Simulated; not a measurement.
Neutral nobelium, configuration [Rn] 5f14 7s2. Calculated with a radial shooting solver on a logarithmic mesh with Libxc functionals: scalar-relativistic Kohn-Sham, AM05, spin-polarised, spherical densities, point nucleus.

Normalised radial functions P(r) = r R(r), r in bohr:

| r | 6p |
|---|---|
| 0.0009338 | 0.0030 |
| 0.001096 | 0.0038 |
| 0.001296 | 0.0049 |
| 0.001521 | 0.0063 |
| 0.001785 | 0.0081 |
| 0.002095 | 0.0103 |
| 0.002458 | 0.0131 |
| 0.002885 | 0.0167 |
| 0.003386 | 0.0212 |
| 0.003973 | 0.0269 |
| 0.004662 | 0.0339 |
| 0.005471 | 0.0424 |
| 0.006472 | 0.0534 |
| 0.007595 | 0.0659 |
| 0.008913 | 0.0805 |
| 0.01046 | 0.0971 |
| 0.01227 | 0.1153 |
| 0.0144 | 0.1342 |
| 0.0169 | 0.1522 |
| 0.01984 | 0.1673 |
| 0.02328 | 0.1761 |
| 0.02732 | 0.1749 |
| 0.03206 | 0.1594 |
| 0.03792 | 0.1236 |
| 0.0445 | 0.0687 |
| 0.05222 | -0.0046 |
| 0.06129 | -0.0889 |
| 0.07192 | -0.1699 |
| 0.0844 | -0.2272 |
| 0.09904 | -0.2383 |
| 0.1162 | -0.1860 |
| 0.1364 | -0.0689 |
| 0.1601 | 0.0903 |
| 0.1893 | 0.2502 |
| 0.2222 | 0.3313 |
| 0.2607 | 0.2924 |
| 0.306 | 0.1242 |
| 0.3591 | -0.1264 |
| 0.4214 | -0.3647 |
| 0.4945 | -0.4842 |
| 0.5803 | -0.4158 |
| 0.681 | -0.1637 |
| 0.7991 | 0.1964 |
| 0.9378 | 0.5552 |
| 1.109 | 0.8270 |
| 1.302 | 0.9360 |
| 1.528 | 0.9024 |
| 1.793 | 0.7657 |
| 2.104 | 0.5795 |
| 2.469 | 0.3930 |
| 2.897 | 0.2385 |
| 3.4 | 0.1288 |
| 3.99 | 0.0611 |
| 4.682 | 0.0249 |
| 5.539 | 0.0080 |
| 6.5 | 0.0022 |
| 7.628 | 0.0005 |
| 8.951 | 0.0001 |
| 10.5 | 0.0000 |
| 12.33 | 0.0000 |

6p: eigenvalue -25.697 eV, 4 radial nodes at r = 0.0517, 0.147, 0.332, 0.735 bohr, <r> = 1.56 bohr, 90 % of the charge inside 2.29 bohr.

Cost: the run behind this needed 0.56 s of wall time on one thread (processor not recorded).
